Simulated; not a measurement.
Reactions of C₂H₉BGe (`B[CH](C)[GeH3]`).

Gas-phase electronic energies from the program, PBE0-D4/def2-TZVP geometries. CCSD(T)/CBS adds triple-zeta CCSD(T) − MP2 to the extrapolated MP2 energy (def2 sets, frozen cores). This one scheme is used for every species. DFT in def2-TZVPP. For As, Ge outer-core shells are correlated without core-valence functions, which leaves a few kJ/mol of doubt a bond. Scalar relativity is left out up to krypton. Each species was taken in one conformer, which may not be the lowest.

| reaction | PBE0-D4 (kJ/mol) | CCSD(T)/CBS(def2) (kJ/mol) |
| --- | --- | --- |
| `B[CH](C)[GeH3]` + `[SiH3]N[SiH3]` → `BN([SiH3])[SiH3]` + `C[CH2][GeH3]` | -100 | -104 |
| `B[CH](C)[GeH3]` + `CC(C)N` → `BNC(C)C` + `C[CH2][GeH3]` | -133 | -133 |
| `B[CH](C)[GeH3]` + `OC[AsH2]` → `B[AsH]CO` + `C[CH2][GeH3]` | -2 | -5 |
| `B[CH](C)[GeH3]` + `N[SiH2]CO` → `BN[SiH2]CO` + `C[CH2][GeH3]` | -108 | -112 |
| `B[CH](C)[GeH3]` + `CC#C[SiH3]` → `[SiH3]C#[C][GeH3]` + `BC(C)C` | 27 | 18 |
| `B[CH](C)[GeH3]` + `NCS` → `BSCN` + `C[CH2][GeH3]` | -86 | -85 |
| `B[CH](C)[GeH3]` + silanol → `BC(C)O[SiH3]` + GeH₄ | 92 | 97 |
| `B[CH](C)[GeH3]` + `FCSS` → `CSSCF` + `B[CH2][GeH3]` | -15 | -14 |
| `B[CH](C)[GeH3]` + `CO[SiH2][GeH3]` → `BO[SiH2][GeH3]` + `C[CH](C)[GeH3]` | -163 | -173 |
| `B[CH](C)[GeH3]` + `[CH2]1[NH][AlH]1` → `C[N]1[CH2][AlH]1` + `B[CH2][GeH3]` | 7 | 11 |

Largest T1 diagnostic: 0.015, for `C[N]1[CH2][AlH]1`.

Wall-clock times of runs on species here (5 to 15 atoms): PBE0-D4/def2-TZVPP single point (26 runs), 0.7 to 10 s each; PBE0-D4/def2-TZVP vibrational analysis (22 runs), 17 s to 12 min each. They ran on 2 to 4 threads of various AMD EPYC and Arm Neoverse processors (where recorded). Some hosts were shared, so the times are rough. The program was a development build.
